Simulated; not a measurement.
Q: Charge is removed step by step from the 1s level of the nitrogen ion N2+, starting from [He] 2s2 2p1. Code: a radial shooting solver on a logarithmic mesh with Libxc functionals. Model: non-relativistic Kohn-Sham, SCAN, spin-unpolarised, spherical densities, point nucleus; meta-GGA in the generalised Kohn-Sham scheme. At the starting occupation the eigenvalue is -428.47 eV. Estimate the energy to remove one whole electron from this level, the eigenvalue at the end, and how far E(n) bends from a straight line.

A: Delta-SCF 469.79 eV; final eigenvalue -511.35 eV; the deviation from the straight line is -10.386 eV at 0.5 electron removed, the largest on the grid computed. Slater's transition state (half an electron removed) gives 469.74 eV. Integrating minus the eigenvalue over the occupation (Janak's theorem) gives 469.80 eV. The mean slope of the eigenvalue, de/dn, is 82.9 eV per electron.

Run times: 11 timed runs behind this took 0.05 to 0.06 s of wall time each (median 0.06 s), on one thread (processor not recorded).
